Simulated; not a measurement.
Species: Lr III. Configuration: [Xe] 4f14 5d10 5f14 6p6 7s1 6d2 (not the ground configuration). Calculated with a radial shooting solver on a logarithmic mesh with Libxc functionals: Dirac Kohn-Sham, LDA (Slater exchange, Perdew-Wang correlation), spin-unpolarised, spherical densities, point nucleus; open shells are shared between the two j in proportion to 2j + 1.

Normalised radial functions P(r) = r R(r) (large component), r in bohr:

r	6p1/2	5f7/2	7s1/2
0.0009139	0.0220	0.0000	0.0376
0.001477	0.0322	0.0000	0.0475
0.002368	0.0481	0.0000	0.0566
0.003796	0.0729	0.0000	0.0609
0.006135	0.1112	0.0000	0.0530
0.009835	0.1615	0.0002	0.0232
0.01577	0.2070	0.0013	-0.0312
0.02548	0.1892	0.0069	-0.0839
0.04085	0.0225	0.0310	-0.0603
0.06602	-0.2445	0.1177	0.0711
0.1058	-0.1877	0.3259	0.1026
0.1697	0.3187	0.5743	-0.1207
0.2742	0.1275	0.4010	-0.0541
0.4396	-0.5767	-0.4445	0.2363
0.7105	0.2642	-1.0915	-0.1917
1.139	1.0640	-0.8523	-0.2547
1.826	0.5616	-0.3474	0.4698
2.951	0.0827	-0.0706	0.6659
4.731	0.0025	-0.0054	0.2316
7.585	0.0000	-0.0001	0.0173

6p1/2: eigenvalue -68.313 eV, 4 radial nodes at r = 0.0426, 0.128, 0.294, 0.647 bohr, <r> = 1.27 bohr, 90 % of the charge inside 1.82 bohr. 5f7/2: eigenvalue -35.459 eV, 1 radial node at r = 0.353 bohr, <r> = 0.971 bohr, 90 % of the charge inside 1.52 bohr. 7s1/2: eigenvalue -20.457 eV, 6 radial nodes at r = 0.0123, 0.0523, 0.135, 0.293, 0.607, 1.37 bohr, <r> = 2.82 bohr, 90 % of the charge inside 4.02 bohr.

Timing: the run behind this needed 0.29 s of wall time on one thread (processor not recorded).
